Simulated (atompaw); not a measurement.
## Plane-wave convergence, PAW (atompaw) potential for barium

Ba (Z = 56), PAW, made with atompaw 4.2.0.5 (LDA (PW92), scalar-relativistic). Core [Kr] 4d10, reference 5s2 5p6 5d0 6s1.5 6p0.5. Waves: 5s (bound): rc 2.45 bohr; 6s (bound): rc 3.00 bohr; 5p (bound): rc 2.20 bohr; 6p (bound): rc 3.00 bohr; 5d (bound, empty): rc 3.00 bohr; 5d channel at 1.65 Ry: rc 3.00 bohr. Local part: ultrasoft scheme with l = 3 at 0 Ry, radius 2.65 bohr. Core correction: smooth core density matched at 2.45 bohr. Augmentation charge: sinc compensation charge, radius 2.30 bohr; PAW radius 3.00 bohr; waves and projectors: custom polynom vanderbiltortho.

The pseudo-atom Hamiltonian at the reference potential is diagonalised in spherical Bessel functions j_l(qr) that vanish at 20 bohr, with q² up to the cutoff. All-electron valence levels (Ry): 5s -2.5281, 6s -0.2696, 5p -1.4245, 6p -0.1138, 5d -0.1886.

Problem. How do the lowest levels (Ry) of each channel move with the cutoff, and are there ghosts?

Solution.

```csv
cutoff (Ry),s #1,s #2,s #3,s #4,p #1,p #2,p #3,d #1,d #2,f #1,f #2,Σ f·Δε (mRy)
8,-2.5278,-0.2695,-0.0146,0.1088,-1.4084,-0.1136,0.0318,-0.1877,0.0233,0.0688,0.1665,97.3
10,-2.5279,-0.2695,-0.0146,0.1088,-1.4221,-0.1137,0.0318,-0.1885,0.0232,0.0685,0.1640,15.1
12,-2.5280,-0.2695,-0.0146,0.1088,-1.4242,-0.1137,0.0318,-0.1885,0.0232,0.0680,0.1600,2.2
18,-2.5281,-0.2696,-0.0147,0.1084,-1.4244,-0.1137,0.0318,-0.1886,0.0232,0.0664,0.1415,0.7
21,-2.5281,-0.2696,-0.0157,0.0267,-1.4245,-0.1137,0.0318,-0.1886,0.0232,0.0657,0.1339,0.3
25,-2.5281,-0.2696,-0.1749,-0.0143,-1.4245,-0.1137,0.0318,-0.1886,0.0232,0.0649,0.1271,0.0
400,-2.5281,-0.3691,-0.2696,-0.0145,-1.4245,-0.1137,0.0318,-0.1886,0.0232,0.0645,0.1235,0.0
```

Result: ghost state, extra bound levels that the all-electron valence spectrum of the same l lacks: s at -5.0 eV (a true bound ghost makes a file unfit for plane-wave use); 10 mRy is reached at 12 Ry and 1 mRy at 18 Ry.

The atompaw run behind this took 7.7 s of wall time on one thread (processor not recorded).
